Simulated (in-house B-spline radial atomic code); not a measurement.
RPA and G0W0 on HSE06: Lr²⁺

Configuration [Rn] 5f14 7s1, highest spin, mean-field start HSE06. Computed with a B-spline radial code for spherical atoms: all electrons, scalar-relativistic (spin-free one-electron X2C), finite nucleus, each spin shell either full or empty, empty states to l = 9 with an (l + 1/2)⁻⁴ tail; G0W0 by contour deformation at full frequency.

Without the two-electron picture change, the correlation of inner shells comes somewhat too large for so heavy an element.

RPA overbinds a lone outer s electron by self-correlation, and G0W0 tends to as well.

Command:
```bash
python run_gw.py task.json out
```
Settings (radii: box in bohr, nucleus in fm):
```
Z                        103
electrons                101
configuration            [Rn] 5f14 7s1
hamiltonian              x2c
method                   hse06
lmax                     9
rms_radius               5.94651
spin_polarised           True
box_radius               17.55
intervals                68
ion_configuration        [Rn] 5f14
```

Run time, properties included: 38 s on 1 thread of Arm Neoverse N1, with other jobs on the host.

Energies (hartree):

```
                                     term         value
                         mean-field total  -37553.43800
Hartree-Fock functional on these orbitals  -37542.85288
                      direct second order       -11.291
                    second-order exchange        2.7101
                         SOSEX correction        2.5282
```

(1) What is the RPA correlation energy, and what remains with SOSEX?

Quasi-particle levels (eV):

```json
{"level": "7s up", "occupied": "yes", "mean field": "-18.887", "Σx - vxc": "-1.79", "Σc": "?", "QP weight": "?", "G0W0": "?"}
{"level": "7s down", "occupied": "no", "mean field": "-16.825", "Σx - vxc": "4.31", "Σc": "-2.24", "QP weight": "0.888", "G0W0": "-14.755"}
```

G0W0 = mean field + (Σx - vxc) + Σc, with Σc (partial-wave tail included) taken at the quasi-particle energy. Only the outer levels were computed. Levels of low weight are left out.

(2) Where does G0W0 put 7s up?

(3) What does it cost to remove one electron (to [Rn] 5f14) by differences of total energies, each species on its own start (correlation terms add to the Hartree-Fock functional)?

## Answers

(1) RPA gives -9.7611 hartree (-2.63 eV per electron); RPA + SOSEX gives -7.233, and the second-order doubles -8.5811 hartree (no singles). SOSEX takes back 26 % of the RPA value.

(2) At -22.178 eV, with Σc = -1.50 eV and a quasi-particle weight of 0.948. The tabulated removal energy is 21.8 ± 0.04 eV (NIST, tabulated theory); the calculation leaves out spin-orbit coupling, Breit and QED terms, and what these don't explain is the method's own error.

(3) HSE06 21.727 eV, Hartree-Fock functional 20.470 eV, + RPA 22.070 eV, + RPA + SOSEX 21.537 eV, + second order 22.731 eV. Tabulated: 21.8 ± 0.04 eV (NIST, tabulated theory); the calculation leaves out spin-orbit coupling, Breit and QED terms, and what these don't explain is the method's own error.
